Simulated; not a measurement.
Values are calculated unless marked as measured or tabulated.
All-electron atom: Cm31+ in [Kr] 4d10 4f14 5s2 5p3.

Code: a radial shooting solver on a logarithmic mesh with Libxc functionals. Model: scalar-relativistic Kohn-Sham, SCAN, spin-polarised, spherical densities, finite nucleus; open shells are filled with parallel spins first (spin-orbit coupling, left out, can overturn this in heavy ions); meta-GGA in the generalised Kohn-Sham scheme; Fermi nuclear charge, rms radius 5.8153 fm.

Energy parts (eV):
| part | energy |
|---|---|
| total | -837562.68 |
| kinetic | 1004445.11 |
| electron-nucleus | -2076703.74 |
| Hartree | 247631.44 |
| exchange-correlation | -12935.50 |

Orbitals (lengths in bohr, moments of r in powers of bohr; r(90%) holds 90 % of the orbital's charge):
| orbital | occ. | eigenvalue (eV) | <r^2> | r(90%) | <r> |
|---|---|---|---|---|---|
| 1s up | 1 | -129759.0 | 0.0002317 | 0.0238 | 0.01280 |
| 1s down | 1 | -129757.9 | 0.0002317 | 0.0238 | 0.01280 |
| 2s up | 1 | -25445.60 | 0.003437 | 0.0840 | 0.05367 |
| 2s down | 1 | -25444.83 | 0.003437 | 0.0840 | 0.05367 |
| 2p up | 3 | -20984.26 | 0.003146 | 0.0829 | 0.05062 |
| 2p down | 3 | -20983.15 | 0.003146 | 0.0829 | 0.05062 |
| 3s up | 1 | -7191.212 | 0.02196 | 0.203 | 0.1384 |
| 3s down | 1 | -7190.263 | 0.02196 | 0.203 | 0.1384 |
| 3p up | 3 | -5959.480 | 0.02395 | 0.215 | 0.1436 |
| 3p down | 3 | -5958.443 | 0.02394 | 0.215 | 0.1436 |
| 3d up | 5 | -4958.480 | 0.02002 | 0.202 | 0.1309 |
| 3d down | 5 | -4957.334 | 0.02002 | 0.202 | 0.1309 |
| 4s up | 1 | -2519.889 | 0.09918 | 0.423 | 0.2966 |
| 4s down | 1 | -2518.723 | 0.09927 | 0.423 | 0.2968 |
| 4p up | 3 | -2112.824 | 0.1161 | 0.461 | 0.3199 |
| 4p down | 3 | -2111.944 | 0.1160 | 0.460 | 0.3199 |
| 4d up | 5 | -1727.083 | 0.1244 | 0.485 | 0.3293 |
| 4d down | 5 | -1725.695 | 0.1241 | 0.484 | 0.3290 |
| 4f up | 7 | -1331.699 | 0.1165 | 0.485 | 0.3175 |
| 4f down | 7 | -1329.773 | 0.1159 | 0.483 | 0.3168 |
| 5s up | 1 | -1172.942 | 0.3664 | 0.799 | 0.5739 |
| 5s down | 1 | -1161.708 | 0.3636 | 0.796 | 0.5715 |
| 5p up | 3 | -1025.950 | 0.4320 | 0.869 | 0.6224 |

The highest occupied level is 5p up at -1025.9 eV. The electron density at the nucleus is 9.649e+06 e/bohr^3 (large components only). For comparison, the ionisation energy in NIST's Atomic Spectra Database is 1030 eV (theoretical). In exact Kohn-Sham theory the highest level is minus the ionisation energy, but local and semilocal functionals leave it too shallow, through self-interaction and a potential that decays too fast; potentials with the right tail come closer. The spin density at the nucleus is -80.8 e/bohr^3 (1s -29.6, 2s 14.8, 3s 57.3, 4s 114.6, 5s -237.8). Spin moment in Bohr magnetons: 3.

Empty levels of this run are not shown, since the potential may be unsettled where no density lies.

The run behind this took 0.26 s of wall time on one thread (processor not recorded).
